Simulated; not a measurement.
Ionisation ladder of uranium, from U XXXIV to U XXXVII. Each ion is in the ground configuration listed by NIST, and IE = E(next ion) - E(this ion). Calculated with a radial shooting solver on a logarithmic mesh with Libxc functionals: Dirac Kohn-Sham, PBE, spin-unpolarised, spherical densities, finite nucleus; open shells fill j = l - 1/2 first; Fermi nuclear charge, rms radius 5.8571 fm.

| species | configuration | E (hartree) | IE, Delta-SCF (eV) | -e(HOMO) (eV) | HOMO | <r> HOMO (bohr) | IE, NIST (eV) | kind | error (eV) |
|---|---|---|---|---|---|---|---|---|---|
| U XXXIV | [Kr] 4d10 4f13 | -27538.7957 | 1353.7 | 1321.7 | 4f7/2 | 0.337 | 1290 | theory | +63.7 |
| U XXXV | [Kr] 4d10 4f12 | -27489.0479 | 1418.4 | 1385.9 | 4f7/2 | 0.333 | 1370 | theory | +48.4 |
| U XXXVI | [Kr] 4d10 4f11 | -27436.9236 | 1484.1 | 1451.1 | 4f7/2 | 0.330 | 1440 | theory | +44.1 |
| U XXXVII | [Kr] 4d10 4f10 | -27382.3827 | 1551.0 | 1517.4 | 4f7/2 | 0.326 | 1520 | theory | +31.0 |

Reference values: NIST Atomic Spectra Database (exp. = measured, semi-emp. = semi-empirical, theory = theoretical value adopted there). The ionisation energy per charge of the ion left behind rises most, in proportion, at U XXXV ([Kr] 4d10 4f12), from 39.815 to 40.525 eV. Spin polarisation and multiplet splitting are left out, so open shells lie too high by an amount that depends on their filling.

Beside tabulated values, note that spin-unpolarised runs miss the spin-polarisation part of the exchange energy of open shells.

Run times: 5 timed runs behind this needed 0.08 to 2.4 s of wall time each (median 0.09 s), on one thread (processor not recorded).
